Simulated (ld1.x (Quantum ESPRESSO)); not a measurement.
**Cutoff test, hydrogen (H), RRKJ**

H, norm-conserving RRKJ (Kleinman–Bylander form), made with ld1.x (Quantum ESPRESSO) 7.5 (PBE, scalar-relativistic). Core none, reference 1s1. Waves: 1s (bound): rc 0.90 bohr; 2p channel at 0.15 Ry: rc 0.90 bohr. Local part: all-electron potential smoothed inside 0.75 bohr (lloc = -1). Core correction: none.

The pseudo-atom Hamiltonian at the reference potential is diagonalised in spherical Bessel functions j_l(qr) that vanish at 20 bohr, with q² up to the cutoff. All-electron valence levels (Ry): 1s -0.4772.

**Question.** How do the lowest levels (Ry) of each channel move with the cutoff, and are there ghosts?

**Answer.**

```csv
cutoff (Ry),s #1,s #2,p #1,d #1,d #2,f #1,Σ f·Δε (mRy)
8,-0.4166,0.0131,0.0294,0.0773,0.1847,0.1194,60.6
12,-0.4400,0.0118,0.0294,0.0773,0.1847,0.1194,37.2
18,-0.4573,0.0109,0.0294,0.0773,0.1847,0.1194,19.9
25,-0.4654,0.0105,0.0294,0.0773,0.1847,0.1194,11.7
35,-0.4723,0.0101,0.0294,0.0773,0.1847,0.1194,4.9
45,-0.4750,0.0100,0.0294,0.0773,0.1847,0.1194,2.1
55,-0.4764,0.0100,0.0294,0.0773,0.1847,0.1194,0.8
70,-0.4770,0.0099,0.0294,0.0773,0.1847,0.1194,0.2
400,-0.4772,0.0099,0.0294,0.0773,0.1847,0.1194,0.0
```

Result: no extra level below or beside the all-electron valence levels (s, p, d, f tested); 10 mRy is reached at 30 Ry and 1 mRy at 55 Ry.

Time and hardware: the calculation behind this took 0.21 s of wall time on one thread (processor not recorded).
